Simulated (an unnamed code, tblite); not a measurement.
Cost and result up the ladder for C4H16Si6, a cluster cut from zinc blende SiC (hydrogen-capped) (26 atoms). Charge 0, multiplicity 1. Geometry: PBE-D4/def2-SVP.

```tsv
atom	x (Å)	y (Å)	z (Å)
Si1	0.116	2.199	-0.173
Si2	-0.099	0.179	2.200
Si3	-2.204	0.107	-0.106
Si4	0.098	-0.179	-2.200
Si5	-0.115	-2.199	0.172
Si6	2.203	-0.108	0.108
C7	-1.074	1.220	0.942
C8	1.187	0.939	-1.112
C9	0.976	-1.045	1.218
C10	-1.091	-1.114	-1.047
H11	0.986	3.107	0.660
H12	-0.660	3.054	-1.145
H13	0.770	1.070	3.054
H14	-1.045	-0.566	3.108
H15	-3.006	0.940	-1.077
H16	-3.170	-0.641	0.780
H17	-0.679	0.652	-3.191
H18	0.953	-1.153	-2.972
H19	-1.060	-2.973	1.058
H20	0.742	-3.189	-0.579
H21	3.093	0.780	0.943
H22	3.080	-1.081	-0.641
H23	-1.710	1.944	1.500
H24	1.890	1.495	-1.772
H25	1.555	-1.664	1.940
H26	-1.737	-1.775	-1.668
```

The unnamed code on 4 threads of Arm Neoverse V1 on a shared host; xTB runs through tblite on one thread. Times are rough, summed over both states, and most runs start from the orbitals of an earlier one. PBE0-D4/def2-SVP serves as the yardstick here, not as an exact answer. The other state is a doublet.

The xTB rows come from tblite. HOMO above LUMO, or a gap near zero within one spin, warns that the state may not be the lowest or that an electron is smeared out.

Raw xTB energies of ions are shifted by several eV.

```
           level  functions  wall time  vertical IE (eV)  difference from PBE0-D4/def2-SVP (eV)                                     remarks
        GFN2-xTB         86          –             12.26                                   2.58                                           –
        GFN1-xTB        102          –             13.13                                   3.44                                           –
 PBE-D4/def2-SVP        244       33 s              9.09                                  -0.60  gap within one spin near zero (+1 doublet)
PBE0-D4/def2-SVP        244       72 s              9.69                                   0.00                                           –
```

Wall-clock times with 26 atoms in the input: PBE-D4/def2-SVP single point in the unnamed code (2 runs), 8.5 to 25 s each on 4 threads; PBE0-D4/def2-SVP single point in the unnamed code (2 runs), 15 to 57 s each on 4 threads. They ran on Arm Neoverse V1. Each time covers all that its run computed. The machines were shared with other jobs. The unnamed code was a development build.
